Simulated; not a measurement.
A set of 12 reactions (ligand exchange), with CCSD(T)/CBS values in kJ/mol:

```tsv
reaction	ΔE
`O=C=[N][Ga]([Cl])[Cl]` + H–F → `[F][Ga]([Cl])[Cl]` + `N=C=O`	5.4
`O=CNC(F)[SiH3]` + `NCBCl` → `[SiH3]NCBCl` + `O=CNCF`	-62.4
`CC[SiH2][SiH2]F` + `S[SiH2]Cl` → `F[SiH2]S[SiH2]Cl` + `CC[SiH3]`	-80.0
`[Cl][Ge][Br]` + `CNC` → `C[N](C)[Ge][Cl]` + HBr	36.7
`C[SiH](C)Br` + NH₃ → `C[SiH](N)Br` + CH₄	-61.2
`O[SiH2][O][GeH3]` + `N[SiH2]S` → `N[SiH2][S][GeH3]` + `O[SiH2]O`	-17.8
`Cl[Si]Br` + CH₃SH → `CS[Si]Cl` + HBr	23.1
`O[SiH](O)[Si](F)(Cl)Cl` + `O[SiH](O)F` → `O[SiH](O)O[SiH](O)F` + `F[SiH](Cl)Cl`	-159.7
`CCOB(Cl)Cl` + CH₃OH → `COB(Cl)Cl` + `CCO`	3.7
`C[SiH](C)Br` + HBr → `C[SiH](Br)Br` + CH₄	-98.4
`C#[C][In]([F])[F]` + H₂Se → `[F][In]([F])[SeH]` + `C#C`	-87.4
`[CH3][GeH]([Cl])[SeH]` + CH₃OH → `C[O][GeH]([CH3])[SeH]` + HCl	42.2
```

Calculated with an electronic-structure code (gas phase, PBE0-D4/def2-TZVP geometries, no zero-point term in ΔE). CCSD(T)/CBS is the MP2 limit (def2-TZVPP, def2-QZVPP) plus CCSD(T) − MP2 in def2-TZVPP, frozen cores. This one scheme is used for every species. Functionals use def2-TZVPP. B3LYP here is the variant with VWN-RPA as its local correlation; programs differ in this. Elements past krypton have def2 core potentials. For Br, Ga, Ge, In, Se outer-core shells are correlated without core-valence functions, which leaves a few kJ/mol of doubt a bond. Scalar relativity is left out up to krypton. One conformer a species, not always the lowest.

Question: Give the mean, mean absolute and largest difference (level minus CCSD(T)/CBS, kJ/mol) for: PBE-D4, r2SCAN-D4, PBE0-D4, B3LYP-D4, ωB97X-V, ωB97M-V, B2PLYP, B3LYP, MP2/def2-TZVPP, CCSD/def2-TZVPP, CCSD(T)/def2-TZVPP, MP2/def2-QZVPP, HF/CBS(def2), CCSD/CBS(def2). (Estimate.)

Answer: The calculation gave: 
```
             level  mean  mean absolute  largest
            PBE-D4   3.0            9.0     31.2
         r2SCAN-D4  -0.7            4.4    -16.5
           PBE0-D4   2.7            6.2     19.2
          B3LYP-D4   0.6            4.4    -11.5
           ωB97X-V   1.4            4.0    -13.2
           ωB97M-V   0.4            3.6    -11.9
            B2PLYP  -0.1            3.8    -13.0
             B3LYP   1.9            7.6     20.2
    MP2/def2-TZVPP  -2.3            3.8     -9.1
   CCSD/def2-TZVPP   0.9            3.7      9.3
CCSD(T)/def2-TZVPP   0.3            3.4      9.9
    MP2/def2-QZVPP  -2.6            3.4     -9.9
      HF/CBS(def2)   1.4           12.6     32.4
    CCSD/CBS(def2)   0.6            1.9      5.3
```

The largest T1 diagnostic in the set is 0.018, for `N=C=O` (customary mark 0.02).

CCSD(T)/CBS is a level of theory with its own doubt, and the functionals carry their triple-zeta basis error, so these figures describe this set and don't rank the functionals.

Wall times of runs on species here (2 to 14 atoms): PBE-D4/def2-TZVPP single point (43 runs), 0.2 to 13 s each on 2 to 4 threads, plus one NVIDIA H100 GPU for 3 of the runs; r2SCAN-D4/def2-TZVPP single point (43 runs), 0.5 to 38 s each on 2 to 4 threads, plus one NVIDIA H100 GPU for 3 of the runs; B97M-V/def2-TZVPP single point (36 runs), 0.45 to 86 s each on 2 to 4 threads; CCSD(T)/def2-QZVPP single point (15 runs), 0.75 to 87 s each on 2 to 4 threads, plus one NVIDIA H100 GPU for 4 of the runs; PBE0-D4/def2-TZVP relaxation (43 runs), 0.65 s to 3.9 min each on 2 to 4 threads, plus one NVIDIA H100 GPU for 5 of the runs; PBE0-D4/def2-TZVP vibrational analysis (35 runs), 1.2 s to 8.3 min each on 2 to 4 threads. They ran on various AMD EPYC, Arm Neoverse and Intel Xeon processors (where recorded). Some hosts and some GPUs were shared with other jobs. The program was a development build.
